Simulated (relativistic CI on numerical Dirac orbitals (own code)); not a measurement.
At²¹⁺: what numerical and physical settings do to a radial Dirac CI calculation

Reference input:

```
atom At  Z=85  charge=21  electrons=64
nucleus A=210  rms_radius_fm=5.5391
hamiltonian dirac-coulomb  breit=on  qed=on  c_scale=1
orbitals kli  potential=per-configuration
slater_scale 1
correlation none
mixing on
grid step=0.0125 r_max=9.1
scf mixing=0.4 start=green max_iterations=150 tolerance=2e-08 node_fill=0.05
configurations
  [Kr] 4d10 4f14 5s2 5p2
end
```

Computed lowest total energy -22696.87843 Ha, first excitation 290542.0 cm⁻¹, 12 SCF steps. Runs with settings changed; * marks those that are bad on purpose (the QED terms keep the true α when c is scaled):

```
                                             Changed        Outcome  Lowest level   ΔE (Ha)  First excitation (cm⁻¹)  SCF steps                                                                                           Message
                     QED terms off, Slater scale 0.6      converged      5p2 3P_0     -19.5                 299525.9         12                                                                                                  
                speed of light × 10, grid step 0.006      converged      5p2 3P_0      1590                    884.7         12                                                                                                  
iteration limit 30, node fill of the KLI weights 0.5      converged      5p2 3P_0   0.00824                 292523.4         12                                                                                                  
                             speed of light × 0.05 *  not converged                                                           1  SCF of 1s2 2s2 2p6 3s2 3p6 3d10 4s2 4p6 4d10 4f14 5s2 5p2 stopped: an orbital could not be found
                                    SCF mixing 1.8 *      converged      5p2 3P_0  2.78e-09                 290542.0         13
```
